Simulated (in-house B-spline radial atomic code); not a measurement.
A calculation on Rn⁺: its settings, and results tabulated from the run. Method: scalar-relativistic (X2C) LDA exchange-only, spin-polarised, spherical fractional occupations, Fermi nucleus of rms radius 5.6915 fm. Calculated with an all-electron radial atomic-structure program (B-spline basis).

Command:
```bash
python run_scf.py task.json out
```
Settings (nuclear radius in fm, mass in u):
```
Z                86
configuration    [Xe] 4f14 5d10 6s2 6p5
hamiltonian      x2c
method           lda,
spin_polarised   True
nucleus          fermi
rms_radius       5.6915
atomic_mass      222.01758
speed_of_light   137.035999084
```

Output (hartree, bohr):
```
 radial grid: 80 intervals, B-splines of order 8, outer radius 60 bohr

 iter        energy (Eh)    residual
    1      -23538.038607    1.07e+00
    2      -23539.157714    1.53e-01
    3      -23539.514798    3.21e-02
    4      -23539.530183    1.44e-02
    5      -23539.531377    2.26e-03
    6      -23539.531586    1.22e-03
    7      -23539.531610    8.02e-05
    8      -23539.531610    3.23e-05
    9      -23539.531610    3.16e-06
   10      -23539.531610    1.13e-07

 total energy                    -23539.53161
 kinetic                           27918.7937
 electron-nucleus                 -60019.1468
 Hartree                            8967.5876
 exchange-correlation               -406.7661

 orbital      occ     eigenvalue          <r>       <r^2>       <1/r>       r_max
 1s up      1.000     -3604.6435     0.014157 0.000286306     123.722    0.008095
 1s down    1.000     -3604.6425     0.014157 0.000286306     123.722    0.008095
 2s up      1.000      -656.5063    0.0623529  0.00467486     29.3374     0.05326
 2s down    1.000      -656.5058    0.0623529  0.00467486     29.3374     0.05326
 2p up      3.000      -560.6484    0.0572669  0.00403201     22.6425     0.04413
 2p down    3.000      -560.6477    0.0572669  0.00403201     22.6425     0.04413
 3s up      1.000      -161.2364     0.162695   0.0304369      10.446      0.1511
 3s down    1.000      -161.2359     0.162695   0.0304369      10.446      0.1511
 3p up      3.000      -133.9694     0.164996   0.0316944     8.69579      0.1515
 3p down    3.000      -133.9687     0.164996   0.0316944     8.69579      0.1515
 3d up      5.000      -106.1892     0.150551   0.0265207     7.95986      0.1237
 3d down    5.000      -106.1886     0.150551   0.0265207     7.95986      0.1237
 4s up      1.000       -38.6151      0.35696    0.144005     4.37993      0.3383
 4s down    1.000       -38.6143     0.356958    0.144003     4.37995      0.3383
 4p up      3.000       -29.6213     0.380732    0.164856     3.74041      0.3573
 4p down    3.000       -29.6204     0.380727    0.164852     3.74044      0.3573
 4d up      5.000       -19.2912      0.39921    0.183799     3.32521      0.3628
 4d down    5.000       -19.2901     0.399201     0.18379     3.32527      0.3628
 5s up      1.000        -7.6586     0.769698    0.663241     1.85444      0.7207
 5s down    1.000        -7.6561     0.769639    0.663102     1.85452      0.7207
 5p up      3.000        -5.0049     0.868857    0.849465     1.56159       0.799
 5p down    3.000        -5.0020     0.868536    0.848703     1.56202       0.799
 4f up      7.000        -8.2322     0.407628    0.196787     2.94892      0.3205
 4f down    7.000        -8.2310      0.40761    0.196766     2.94902      0.3205
 5d up      5.000        -1.9846      1.07971     1.33552     1.22098      0.9376
 5d down    5.000        -1.9784      1.07722     1.32858     1.22341      0.9371
 6s up      1.000        -1.0949      1.84455     3.81936    0.712611       1.643
 6s down    1.000        -1.0706      1.83941     3.80073    0.715763       1.638
 6p up      3.000        -0.5612      2.35624     6.29342    0.542325       2.022
 6p down    2.000        -0.5340      2.36498     6.35553    0.541526       2.018
```

Time taken, with all properties: 0.47 s on 1 thread of Intel(R) Xeon(R) Platinum 8488C, on a shared host.

One-electron X2C: radii and densities carry no picture-change correction, so inner-shell <1/r> comes out high (for 1s by about 2 % at Z = 33, 5 % at 54, 10 % at 75, 30 % at 118) and <r> low.
